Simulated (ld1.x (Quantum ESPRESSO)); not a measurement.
**Pseudopotential generation for Ca: PAW, PBEsol, scalar-relativistic.**

The input file (ld1.x (Quantum ESPRESSO) 7.5):

```
&input
   title='Ca', zed=20., rel=1, dft='PBESOL', iswitch=3,
   config='[Ar] 3d0 4s0.5 4p0',
   nld=3, rlderiv=3.25, eminld=-3.0, emaxld=5.0, deld=0.02
 /
 &inputp
   pseudotype=3, lpaw=.true., tm=.true., lloc=-1, rcloc=1.65,
   nlcc=.true., new_core_ps=.true., rcore=1.05,
   which_augfun='GAUSS', rmatch_augfun=1.40,
   file_pseudopw='Ca.UPF', file_wfcaegen='ae.wfc', file_wfcncgen='nc.wfc', file_beta='beta', file_chi='chi', file_wfcusgen='us.wfc'
 /
6
4S  1  0   0.50   0.00  2.35  2.95  0.0
4S  1  0   0.00   1.70  2.35  2.95  0.0
4P  2  1   0.00   0.00  2.60  3.00  0.0
4P  2  1   0.00   0.35  2.60  3.00  0.0
3D  3  2   0.00   0.00  1.30  1.55  0.0
3D  3  2   0.00   1.85  1.30  1.55  0.0
 &test
   configts(1)='3d0 4s0.5 4p0'
 /
```

Command:

```bash
ld1.x < Ca.in > Ca.out
```

Resulting log (shortened: banner, matrices, multipoles, cross overlaps and the repeated all-electron block are left out):

```
[... start of the log left out ...]

     s(1S/1S) =  1.000000  <r> =   0.0769  <r2> =    0.0080  r(max) =   0.0506
     s(2S/2S) =  1.000000  <r> =   0.3647  <r2> =    0.1576  r(max) =   0.2987
     s(2P/2P) =  1.000000  <r> =   0.3280  <r2> =    0.1332  r(max) =   0.2477
     s(3S/3S) =  1.000000  <r> =   1.1543  <r2> =    1.5370  r(max) =   0.9918
     s(3P/3P) =  1.000000  <r> =   1.2633  <r2> =    1.8786  r(max) =   1.0427
     s(3D/3D) =  1.000000  <r> =   1.8397  <r2> =    4.3542  r(max) =   1.2266
     s(4S/4S) =  1.000000  <r> =   3.4359  <r2> =   13.3630  r(max) =   3.0170
     s(4P/4P) =  1.000000  <r> =   4.1377  <r2> =   19.4112  r(max) =   3.6392

     ------------------------ End of All-electron run ------------------------

     --------------------- Generating PAW atomic setup --------------------

      Generating local potential from pseudized AE potential:
      Matching radius rcloc =   1.6500

      Local pseudo, rcloc= 1.656 Estimated cut-off energy=     8.64 Ry

      Computing core charge for nlcc:

       r > 1.06 : true rho core
      Core charge pseudized with two Bessel functions
      Integrated core pseudo-charge :   9.16
      Wfc-us  4S rcutus= 2.943  Estimated cut-off energy=     5.07 Ry
      Wfc-us  4S rcutus= 2.943  Estimated cut-off energy=    10.32 Ry
      Wfc-us  4P rcutus= 3.017  Estimated cut-off energy=     7.83 Ry
      Wfc-us  4P rcutus= 3.017  Estimated cut-off energy=     9.32 Ry
      Wfc-us  3D rcutus= 1.536  Estimated cut-off energy=    47.59 Ry

 %%%%%%%%%%%%%%%%%%%%%%%%%%%%%%%%%%%%%%%%%%%%%%%%%%%%%%%%%%%%%%%%%%%%%%%%%%%%%%
     Error in routine find_q (1):
     problem finding q
 %%%%%%%%%%%%%%%%%%%%%%%%%%%%%%%%%%%%%%%%%%%%%%%%%%%%%%%%%%%%%%%%%%%%%%%%%%%%%%

     stopping ...
```

The run stopped because no Bessel wave vectors were found that match the logarithmic derivative at the chosen radius.

The run took about 0.06 s on one core of a shared server CPU.
